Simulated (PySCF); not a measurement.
H3Si, SMILES [SiH3+], charge +1. Heavy atoms are numbered as in [SiH3+:1]. Hydrogens are named by the atom that carries them.

Geometry: PBE0-D3(BJ)/def2-TZVPD.

Calculation: r2SCAN/def2-TZVPD (PySCF).

Mulliken values depend strongly on the basis, most of all with diffuse functions as here. ESP charges are fitted to the potential on shells at 1.4 to 2.0 van der Waals radii. Atomic charges (e), one atom of each kind:

| atom | meta-Löwdin | Mulliken | ESP fit | IAO |
|---|---|---|---|---|
| Si1 (SiH3) | 0.94 | 0.52 | 1.03 | (withheld) |
| H on Si1 | 0.02 | 0.16 | -0.01 | (withheld) |

**Question.** What belongs in the gaps? (Estimate from the structure and the level; the computed values follow.)

**Answer.** 
- Si1 (SiH3), IAO: 1.04
- H on Si1, IAO: -0.01
